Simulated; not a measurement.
Reaction (formal exchange of groups at the Sb–N bond): `C=[N][SbH2]` + `N#C[O][GaH2]` → `[GaH2][O][SbH2]` + `C=NC#N`

Gas-phase electronic energies from the program, PBE0-D4/def2-TZVP geometries. CCSD(T)/CBS is the MP2 limit (def2-TZVPP, def2-QZVPP) plus CCSD(T) − MP2 in def2-TZVPP, frozen cores. DFT in def2-TZVPP. HSE06 is defined as in plane-wave codes. Elements past krypton have def2 core potentials. For Ga, Sb outer-core shells are correlated without core-valence functions, which leaves a few kJ/mol of doubt a bond. Scalar relativity is left out up to krypton.

(1) Is it downhill or uphill in electronic energy at CCSD(T)/CBS, and by how much? (An estimate is asked.)

(2) What do these levels give: PBE-D4, BHLYP-D4, B2PLYP, r2SCANh, r2SCAN0, HSE06, BHLYP, CAM-B3LYP, CCSD/def2-TZVPP, CCSD(T)/def2-TZVPP, MP2/def2-QZVPP, CCSD/CBS(def2)? (Best estimate.)

Largest T1 diagnostic among the species: 0.016.

## Answers

(1) Computed: Downhill: ΔE = -36.9 kJ/mol.

(2) The calculation gave: PBE-D4 -31.3, BHLYP-D4 -32.3, B2PLYP -33.8, r2SCANh -31.4, r2SCAN0 -29.1, HSE06 -27.9, BHLYP -30.4, CAM-B3LYP -32.2, CCSD/def2-TZVPP -29.9, CCSD(T)/def2-TZVPP -31.6, MP2/def2-QZVPP -35.9, CCSD/CBS(def2) -35.2 kJ/mol.

In def2-TZVPP, CCSD(T) changes the Hartree–Fock value by −4.4 kJ/mol (the triples alone add −1.7 kJ/mol) and MP2 changes it by −5.1 kJ/mol. At CCSD(T), def2-SVP lies +3.8 kJ/mol from the extrapolated value and def2-TZVPP +5.3 kJ/mol. From r2SCAN to r2SCAN0 (25 % exact exchange), in def2-TZVPP and without D4, ΔE moves by +3.9 kJ/mol.

Wall times of runs on species here (6 to 7 atoms): PBE-D4/def2-TZVPP single point (4 runs), 1.4 to 2.5 s each; BHLYP-D4/def2-TZVPP single point (4 runs), 1.6 to 3.2 s each; PBE0-D4/def2-TZVP relaxation (4 runs), 15 s to 2 min each; PBE0-D4/def2-TZVP vibrational analysis (4 runs), 42 s to 2.1 min each. They ran on 2 threads of various Arm Neoverse and Intel Xeon processors. The hosts were shared, so the times are rough. The program was a development build.
